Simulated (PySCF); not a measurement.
Precursor series Zn OCH3-N(CH3)2. Gas-phase values, no solvent. One relaxed conformer stands for each flexible species; it need not be the lowest.

The HOMO from two functionals at the same geometries (r2SCAN-D4/def2-SVP), both in PySCF: PBE-D3(BJ)/def2-TZVP and B3LYP-D3(BJ)/def2-TZVP. B3LYP has the VWN-RPA correlation part, as in Gaussian. 

```
species                                        PBE-D3(BJ)/def2-TZVP (eV)
---------------------------------------------  -------------------------
0 of 2 OCH3 replaced by N(CH3)2 ([Zn(OCH3)2])                      -5.95
1 of 2 OCH3 replaced by N(CH3)2                                    -4.70
2 of 2 OCH3 replaced by N(CH3)2                                    -4.50
```

What does B3LYP-D3(BJ)/def2-TZVP give for each?


- 0 of 2 OCH3 replaced by N(CH3)2 ([Zn(OCH3)2]): -7.25
- 1 of 2 OCH3 replaced by N(CH3)2: -5.75
- 2 of 2 OCH3 replaced by N(CH3)2: -5.53
Over these rows, drawn at random from the members with no instability flagged (it was tested for open shells, ions and some series alone), PBE minus B3LYP-D3(BJ): mean +1.13 eV, from +1.03 eV to +1.30 eV.
